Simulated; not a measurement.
Neutral roentgenium, configuration [Rn] 5f14 6d9 7s1 7d1 (a chosen configuration; the ground configuration is not known).

All-electron calculation, non-relativistic Kohn-Sham, LDA (Slater exchange, Perdew-Wang correlation), spin-polarised, spherical densities, point nucleus; open shells are filled with parallel spins first (spin-orbit coupling, left out, can overturn this in heavy ions); relativity is left out, which matters for an element this heavy. Program: a radial shooting solver on a logarithmic mesh with Libxc functionals.

Energy parts (hartree):
part                       energy
total                 -40068.6133
kinetic                40059.6259
electron-nucleus      -94985.8518
Hartree                15436.8562
exchange-correlation    -579.2436

Orbitals (lengths in bohr, moments of r in powers of bohr; <r^-3> diverges for s and p1/2; r(max) is where P^2 peaks; r(90%) holds 90 % of the orbital's charge):
1s up: occ. 1; eigenvalue (hartree) -5449.291; r(90%) 0.0242; <r> 0.01361; r(max) 0.009044
1s down: occ. 1; eigenvalue (hartree) -5449.290; r(90%) 0.0242; <r> 0.01361; r(max) 0.009044
2s up: occ. 1; eigenvalue (hartree) -982.2475; r(90%) 0.0865; <r> 0.05657; r(max) 0.04869
2s down: occ. 1; eigenvalue (hartree) -982.2458; r(90%) 0.0865; <r> 0.05657; r(max) 0.04869
2p up: occ. 3; eigenvalue (hartree) -956.3915; <r^-3> 50520; r(90%) 0.0766; <r> 0.04759; r(max) 0.03758
2p down: occ. 3; eigenvalue (hartree) -956.3900; <r^-3> 50520; r(90%) 0.0766; <r> 0.04759; r(max) 0.03758
3s up: occ. 1; eigenvalue (hartree) -263.8367; r(90%) 0.202; <r> 0.1389; r(max) 0.1301
3s down: occ. 1; eigenvalue (hartree) -263.8357; r(90%) 0.202; <r> 0.1389; r(max) 0.1301
3p up: occ. 3; eigenvalue (hartree) -250.6072; <r^-3> 11900; r(90%) 0.194; <r> 0.1311; r(max) 0.1214
3p down: occ. 3; eigenvalue (hartree) -250.6063; <r^-3> 11900; r(90%) 0.194; <r> 0.1311; r(max) 0.1214
3d up: occ. 5; eigenvalue (hartree) -225.7917; <r^-3> 2210; r(90%) 0.173; <r> 0.1127; r(max) 0.09384
3d down: occ. 5; eigenvalue (hartree) -225.7905; <r^-3> 2210; r(90%) 0.173; <r> 0.1127; r(max) 0.09384
4s up: occ. 1; eigenvalue (hartree) -73.99776; r(90%) 0.407; <r> 0.2871; r(max) 0.2771
4s down: occ. 1; eigenvalue (hartree) -73.99634; r(90%) 0.407; <r> 0.2871; r(max) 0.2771
4p up: occ. 3; eigenvalue (hartree) -67.48398; <r^-3> 3360; r(90%) 0.407; <r> 0.2839; r(max) 0.2725
4p down: occ. 3; eigenvalue (hartree) -67.48251; <r^-3> 3360; r(90%) 0.407; <r> 0.2839; r(max) 0.2725
4d up: occ. 5; eigenvalue (hartree) -55.21110; <r^-3> 587.4; r(90%) 0.403; <r> 0.2750; r(max) 0.2582
4d down: occ. 5; eigenvalue (hartree) -55.20949; <r^-3> 587.4; r(90%) 0.403; <r> 0.2750; r(max) 0.2582
4f up: occ. 7; eigenvalue (hartree) -37.90355; <r^-3> 166.3; r(90%) 0.384; <r> 0.2534; r(max) 0.2115
4f down: occ. 7; eigenvalue (hartree) -37.90205; <r^-3> 166.3; r(90%) 0.384; <r> 0.2534; r(max) 0.2115
5s up: occ. 1; eigenvalue (hartree) -17.92253; r(90%) 0.788; <r> 0.5621; r(max) 0.5426
5s down: occ. 1; eigenvalue (hartree) -17.91964; r(90%) 0.788; <r> 0.5621; r(max) 0.5427
5p up: occ. 3; eigenvalue (hartree) -15.08400; <r^-3> 943.7; r(90%) 0.813; <r> 0.5756; r(max) 0.5510
5p down: occ. 3; eigenvalue (hartree) -15.08101; <r^-3> 943.7; r(90%) 0.813; <r> 0.5755; r(max) 0.5510
5d up: occ. 5; eigenvalue (hartree) -9.92273; <r^-3> 147.2; r(90%) 0.874; <r> 0.6082; r(max) 0.5689
5d down: occ. 5; eigenvalue (hartree) -9.91935; <r^-3> 147.3; r(90%) 0.874; <r> 0.6081; r(max) 0.5689
5f up: occ. 7; eigenvalue (hartree) -3.34268; <r^-3> 31.06; r(90%) 1.05; <r> 0.6986; r(max) 0.6079
5f down: occ. 7; eigenvalue (hartree) -3.33763; <r^-3> 31.10; r(90%) 1.05; <r> 0.6982; r(max) 0.6079
6s up: occ. 1; eigenvalue (hartree) -2.92394; r(90%) 1.68; <r> 1.188; r(max) 1.099
6s down: occ. 1; eigenvalue (hartree) -2.90657; r(90%) 1.67; <r> 1.186; r(max) 1.098
6p up: occ. 3; eigenvalue (hartree) -1.99944; <r^-3> 178.4; r(90%) 1.85; <r> 1.293; r(max) 1.170
6p down: occ. 3; eigenvalue (hartree) -1.98008; <r^-3> 179.2; r(90%) 1.84; <r> 1.291; r(max) 1.169
6d up: occ. 5; eigenvalue (hartree) -0.58279; <r^-3> 16.95; r(90%) 2.57; <r> 1.709; r(max) 1.407
6d down: occ. 4; eigenvalue (hartree) -0.55769; <r^-3> 17.15; r(90%) 2.56; <r> 1.701; r(max) 1.404
7s up: occ. 1; eigenvalue (hartree) -0.31177; r(90%) 4.64; <r> 3.184; r(max) 2.740
7s down: occ. 0; eigenvalue (hartree) -0.27907; r(90%) 4.69; <r> 3.207; r(max) 2.736
7p up: occ. 0; eigenvalue (hartree) -0.15914; <r^-3> 12.72; r(90%) 6.09; <r> 4.062; r(max) 3.338
7p down: occ. 0; eigenvalue (hartree) -0.12968; <r^-3> 11.92; r(90%) 6.35; <r> 4.188; r(max) 3.377
7d up: occ. 1; eigenvalue (hartree) -0.02899; <r^-3> 0.2576; r(90%) 13.9; <r> 9.147; r(max) 7.809
7d down: occ. 0; eigenvalue (hartree) -0.01640; <r^-3> 0.1386; r(90%) 16.5; <r> 10.85; r(max) 9.255

The highest occupied level is 7d up at -0.789 eV. The configuration is held as typed, so some empty levels lie below it. Virial ratio -V/T = 2.00022. The electron density at the nucleus is 9.922e+05 e/bohr^3.

The calculation behind this needed 0.42 s of wall time on one thread (processor not recorded).
